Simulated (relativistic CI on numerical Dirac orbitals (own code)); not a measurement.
Line list: Electric-dipole lines, Cf LII

These numbers are calculated, not measured: Dirac-Coulomb-Breit CI, orbitals from a KLI potential per configuration, a model potential for QED, unscaled Slater integrals (own radial code, finite nucleus).

Configuration list (outside the closed core [Ar] 3d10): 4s2 4p6 4d10 4f, 4s2 4p6 4d9 4f2, 4s2 4p5 4d10 4f2, 4s2 4p6 4d10 5s, 4s2 4p6 4d10 5p, 4s2 4p4 4d10 4f3, 4s 4p6 4d10 4f2, 4s2 4p6 4d9 4f 5s, 4s2 4p6 4d10 5d, 4s2 4p6 4d8 4f2 5s, 4s2 4p6 4d9 5s2, 4s2 4p6 4d10 5f, 4s2 4p6 4d9 4f 5p, 4p6 4d10 4f3, 4s2 4p6 4d9 5s 5p, 4s2 4p6 4d10 5g. Levels of other configurations are missing.

```tsv
λ vac (Å)	Lower	Upper	A (s⁻¹)	E lower (eV)	E upper (eV)
27.278	4s2 4p6 4d10 4f 2F°_5/2 [1]	4s2 4p6 4d9 4f2 2F_5/2 [103]	1.25e+13	0.000	454.521
27.452	4s2 4p6 4d10 4f 2F°_7/2 [2]	4s2 4p6 4d9 4f2 2D_5/2 [109]	1.12e+13	22.154	473.796
27.461	4s2 4p6 4d10 4f 2F°_5/2 [1]	4s2 4p6 4d9 4f2 2D_3/2 [102]	9.69e+12	0.000	451.498
27.520	4s2 4p6 4d10 4f 2F°_7/2 [2]	4s2 4p6 4d9 4f2 2F_7/2 [108]	1.18e+13	22.154	472.676
27.699	4s2 4p6 4d10 4f 2F°_5/2 [1]	4s2 4p6 4d9 4f2 2D_3/2 [99]	1.19e+12	0.000	447.610
28.134	4s2 4p6 4d10 4f 2F°_7/2 [2]	4s2 4p6 4d9 4f2 2G_9/2 [106]	7.70e+12	22.154	462.847
28.822	4s2 4p6 4d10 4f 2F°_5/2 [1]	4s2 4p6 4d9 4f2 2G_7/2 [85]	5.96e+12	0.000	430.167
30.692	4s2 4p6 4d10 4f 2F°_5/2 [1]	4s2 4p6 4d9 4f2 4H_7/2 [68]	4.06e+11	0.000	403.958
33.183	4s2 4p6 4d9 4f2 4F_5/2 [4]	4s2 4p5 4d10 4f2 4G°_7/2 [113]	4.29e+11	314.093	687.726
33.447	4s2 4p6 4d9 4f2 2K_15/2 [35]	4s2 4p5 4d10 4f2 2I°_13/2 [139]	1.47e+12	356.308	726.994
33.459	4s2 4p6 4d9 4f2 4H_9/2 [7]	4s2 4p5 4d10 4f2 4H°_9/2 [116]	6.83e+11	322.213	692.764
33.463	4s2 4p6 4d9 4f2 2K_15/2 [52]	4s2 4p5 4d10 4f2 2I°_13/2 [147]	1.48e+12	370.190	740.698
33.473	4s2 4p6 4d9 4f2 2L_17/2 [23]	4s2 4p5 4d10 4f2 2K°_15/2 [128]	2.08e+12	344.832	715.237
33.475	4s2 4p6 4d9 4f2 4F_5/2 [8]	4s2 4p5 4d10 4f2 4F°_5/2 [117]	7.06e+11	323.440	693.820
33.510	4s2 4p6 4d9 4f2 4I_13/2 [25]	4s2 4p5 4d10 4f2 4H°_11/2 [129]	1.58e+12	345.735	715.730
33.515	4s2 4p6 4d9 4f2 2K_13/2 [6]	4s2 4p5 4d10 4f2 2I°_11/2 [114]	2.15e+12	320.132	690.069
33.518	4s2 4p6 4d9 4f2 4K_17/2 [41]	4s2 4p5 4d10 4f2 4I°_15/2 [143]	2.07e+12	361.161	731.067
33.521	4s2 4p6 4d9 4f2 4G_7/2 [5]	4s2 4p5 4d10 4f2 4G°_7/2 [113]	8.88e+11	317.853	687.726
33.521	4s2 4p6 4d10 4f 2F°_5/2 [1]	4s2 4p6 4d9 4f2 2G_7/2 [51]	1.09e+12	0.000	369.868
33.544	4s2 4p6 4d9 4f2 4K_15/2 [16]	4s2 4p5 4d10 4f2 4I°_13/2 [122]	2.10e+12	338.730	708.342
33.604	4s2 4p6 4d9 4f2 2I_13/2 [37]	4s2 4p5 4d10 4f2 2I°_13/2 [139]	8.59e+11	358.037	726.994
33.626	4s2 4p6 4d9 4f2 4F_9/2 [15]	4s2 4p5 4d10 4f2 4G°_7/2 [121]	9.32e+11	338.330	707.050
33.643	4s2 4p6 4d9 4f2 4I_11/2 [9]	4s2 4p5 4d10 4f2 4H°_9/2 [116]	1.56e+12	324.239	692.764
33.649	4s2 4p6 4d9 4f2 4F_9/2 [15]	4s2 4p5 4d10 4f2 4G°_9/2 [120]	6.52e+11	338.330	706.796
33.650	4s2 4p6 4d9 4f2 4H_13/2 [21]	4s2 4p5 4d10 4f2 4G°_11/2 [125]	1.91e+12	342.613	711.063
33.661	4s2 4p6 4d9 4f2 4F_3/2 [3]	4s2 4p5 4d10 4f2 4G°_5/2 [112]	1.02e+12	314.072	682.406
33.663	4s2 4p6 4d9 4f2 4F_5/2 [4]	4s2 4p5 4d10 4f2 4G°_5/2 [112]	8.83e+11	314.093	682.406
33.674	4s2 4p6 4d10 4f 2F°_7/2 [2]	4s2 4p6 4d9 4f2 4P_5/2 [63]	7.24e+11	22.154	390.340
33.678	4s2 4p6 4d9 4f2 4H_13/2 [47]	4s2 4p5 4d10 4f2 4G°_11/2 [145]	1.86e+12	365.727	733.878
33.691	4s2 4p6 4d9 4f2 2H_11/2 [26]	4s2 4p5 4d10 4f2 2H°_9/2 [127]	1.01e+12	346.275	714.278
33.723	4s2 4p6 4d9 4f2 4F_5/2 [8]	4s2 4p5 4d10 4f2 4D°_3/2 [115]	1.09e+12	323.440	691.099
33.739	4s2 4p6 4d9 4f2 4F_9/2 [38]	4s2 4p5 4d10 4f2 4D°_7/2 [136]	1.56e+12	358.127	725.611
33.752	4s2 4p6 4d9 4f2 4D_5/2 [20]	4s2 4p5 4d10 4f2 4P°_3/2 [124]	2.19e+12	342.428	709.768
33.760	4s2 4p6 4d9 4f2 2H_9/2 [13]	4s2 4p5 4d10 4f2 2G°_7/2 [119]	1.93e+12	331.464	698.714
33.824	4s2 4p6 4d9 4f2 4H_11/2 [32]	4s2 4p5 4d10 4f2 4G°_9/2 [130]	1.22e+12	351.366	717.920
33.881	4s2 4p6 4d9 4f2 4G_7/2 [11]	4s2 4p5 4d10 4f2 4F°_5/2 [117]	1.32e+12	327.876	693.820
33.891	4s2 4p6 4d9 4f2 4I_11/2 [9]	4s2 4p5 4d10 4f2 2I°_11/2 [114]	4.88e+11	324.239	690.069
33.907	4s2 4p6 4d9 4f2 4H_11/2 [18]	4s2 4p5 4d10 4f2 4G°_9/2 [120]	1.29e+12	341.131	706.796
33.921	4s2 4p6 4d9 4f2 4H_9/2 [7]	4s2 4p5 4d10 4f2 4G°_7/2 [113]	1.15e+12	322.213	687.726
33.978	4s2 4p6 4d9 4f2 2I_13/2 [37]	4s2 4p5 4d10 4f2 2H°_11/2 [134]	9.29e+11	358.037	722.937
34.010	4s2 4p6 4d9 4f2 4G_7/2 [5]	4s2 4p5 4d10 4f2 4G°_5/2 [112]	5.89e+11	317.853	682.406
34.035	4s2 4p6 4d10 4f 2F°_7/2 [2]	4s2 4p6 4d9 4f2 4F_7/2 [62]	7.48e+11	22.154	386.435
34.075	4s2 4p6 4d9 4f2 2H_11/2 [39]	4s2 4p5 4d10 4f2 2H°_11/2 [134]	9.07e+11	359.076	722.937
34.198	4s2 4p6 4d10 4f 2F°_7/2 [2]	4s2 4p6 4d9 4f2 2H_9/2 [60]	5.03e+11	22.154	384.704
34.259	4s2 4p6 4d10 4f 2F°_5/2 [1]	4s2 4p6 4d9 4f2 4G_5/2 [44]	5.92e+11	0.000	361.899
```

Terms are leading LS components. Brackets give the number of a level in order of energy, since labels repeat. The list gives strong lines, with weight on those to low levels, without lines whose two gauges differ by over a factor of 2.5, among the lowest 200 of 1911 levels, so that lines to higher ones, which can be the strongest, are missing. Levels whose partners in the same complex of configurations lie outside the list can be far off, and so can their lines. Rates are taken at the computed energies, electric ones in the length gauge.

At this charge energies of transitions that change n are usually good to better than 1 %, and those within a shell (Δn = 0) to a few per cent.

LS names give the leading component of a level, which can be under half, so a name can repeat, a term be missing and a line seem to break the LS rules.

Time and hardware: the calculation behind this took 2 s of wall time on one thread (processor not recorded).
